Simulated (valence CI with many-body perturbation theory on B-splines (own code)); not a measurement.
# Og¹⁰⁴⁺ in three bases

Calculated by relativistic CI+MBPT: four valence electrons over a frozen Dirac-Fock core [Ne], a basis of 9 s, 9 p, 8 d, 6 f, 3 g, 1 h functions for each j, with the one-electron correlation potential Σ1, the two-electron term Σ2, the three-electron term Σ3, Breit, model QED; selected CI, second order for the rest, scaled by the run's own slope (own B-spline code, finite nucleus).

No measured spectrum was set against this ion. As an estimate, large intervals hold to a few tenths of a per cent, small ones and those within an open d or f shell to about a per cent. The start configuration was taken from a lighter ion of the sequence.

The reference run has the lowest level (3s^2 3p1/2^2) J=0 and an ionisation energy of 22516.7 eV. Its largest variational space holds 20000 state functions.

Levels are named by their leading jj configuration (3d3/2^4 stands for four electrons in 3d with j = 3/2), which in mixed levels can hold well under half, so a name can repeat and another be missing.

Changed runs:
A. basis 6 s, 6 p, 5 d, 3 f, 1 g
B. basis 5 s, 5 p, 4 d, 2 f

Excitation energies of the reference run in eV, and shifts in cm⁻¹:

```csv
Level,Reference,A,B
(3s^2 3p1/2 3p3/2) J=1,4073.3,+209,-104
(3s^2 3p1/2 3p3/2) J=2,4085.8,+362,+353
(3s 3p1/2^2 3p3/2) J=2,4400.5,+208,-139
(3s 3p1/2^2 3p3/2) J=1,4443.9,+243,+100
(3s^2 3p1/2 3d3/2) J=2,4470.5,+443,+484
(3s^2 3p1/2 3d3/2) J=1,4568.1,+658,+1523
(3s 3p1/2^2 3d3/2) J=1,4809.0,+300,+104
(3s 3p1/2^2 3d3/2) J=2,4824.3,+438,+614
(3s^2 3p1/2 3d5/2) J=2,5200.2,+481,+700
(3s^2 3p1/2 3d5/2) J=3,5205.9,+655,+1215
(3s 3p1/2^2 3d5/2) J=3,5528.6,+456,+472
(3s 3p1/2^2 3d5/2) J=2,5558.4,+624,+1203
Ionisation energy (eV),22516.7,+0.004,-0.11
```

Time and hardware: 3 timed runs behind this took 8.7 to 27 s of wall time each, on one thread of Arm Neoverse V2. The hosts were shared with other jobs.
